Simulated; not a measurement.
Cost and result for the atomization energy of C2H4BrNSi (`C[Si]1(Br)C=N1`) (9 atoms, 9 bonds).

Z-matrix (Å, degrees):
```
C
Si 1 1.846
H 1 1.092 2 110.0
H 1 1.091 2 110.8 3 119.6
H 1 1.091 2 109.4 3 -119.9
Br 2 2.206 1 111.1 3 -58.3
C 2 1.764 1 126.8 3 136.6
N 2 1.771 1 121.1 3 85.0
H 7 1.092 2 162.9 1 84.9
```

The species carries charge 0 and has multiplicity 1. Correlated methods include outer-core shells of Br, which these sets cover unevenly. Scalar relativity is left out up to krypton. Geometry: relaxed with PBE0-D4/def2-TZVP. Program: an electronic-structure code. All runs use 4 threads of an Arm Neoverse V1 on a shared host. Times are those of one run each, without the atoms' runs, and a repeat can differ threefold. Electronic energies, without spin–orbit coupling; frozen cores. CCSD(T)/CBS adds CCSD(T) − MP2 in def2-TZVPP to the MP2 limit, and its time is that of the two runs behind it. T1 = 0.011. With those shells the extrapolation isn't a true limit. HSE06 is the plane-wave form, built on full-range PBE exchange.

CCSD(T)/CBS is a level of theory with its own doubt, some kJ/mol a heavy atom from the limit and from the frozen cores, so smaller differences don't rank the functionals.

| level | functions | wall time | atomization (kJ/mol) | difference from CCSD(T)/CBS | per bond |
| --- | --- | --- | --- | --- | --- |
| PBE-D4/def2-TZVPP (with forces) | 239 | 2.8 s | 3491.7 | 103.1 | 11.5 |
| revPBE-D4/def2-TZVPP | 239 | 3 s | 3400.1 | 11.5 | 1.3 |
| r2SCAN-D4/def2-TZVPP (with forces) | 239 | 5.5 s | 3402.4 | 13.8 | 1.5 |
| HSE06-D4/def2-TZVPP | 239 | 5.5 s | 3416.2 | 27.6 | 3.1 |
| CAM-B3LYP-D4/def2-TZVPP | 239 | 5.5 s | 3384.9 | -3.7 | -0.4 |
| r2SCANh-D4/def2-TZVPP | 239 | 6 s | 3375.3 | -13.3 | -1.5 |
| B2PLYP/def2-TZVPP | 239 | 7 s | 3346.2 | -42.4 | -4.7 |
| CCSD(T)/def2-SVP | 112 | 8.5 s | 3146.8 | -241.8 | -26.9 |
| ωB97X-V/def2-TZVPP | 239 | 10 s | 3402.6 | 14.0 | 1.5 |
| ωB97M-V/def2-TZVPP (with forces) | 239 | 15 s | 3401.4 | 12.8 | 1.4 |
| MP2/def2-QZVPP | 450 | 29 s | 3427.9 | 39.3 | 4.4 |
| CCSD(T)/def2-TZVPP | 239 | 3.3 min | 3277.8 | -110.8 | -12.3 |
| CCSD(T)/CBS(def2) | – | 3.8 min | 3388.6 | 0.0 | 0.0 |

In def2-TZVPP, CCSD(T) changes the Hartree–Fock value by +920.6 kJ/mol (the triples alone add +70.6 kJ/mol) and MP2 changes it by +1004.9 kJ/mol; breaking electron pairs costs correlation energy, which Hartree–Fock lacks. At CCSD(T), def2-SVP lies −241.9 kJ/mol from the extrapolated value and def2-TZVPP −110.8 kJ/mol: correlation converges slowly with the basis, and small sets miss more of it in the bonded molecule than in its fragments. From r2SCAN to r2SCAN0 (25 % exact exchange), in def2-TZVPP and without D4, the atomization energy moves by −67.2 kJ/mol: exact exchange takes away binding that semilocal exchange gives to molecules.
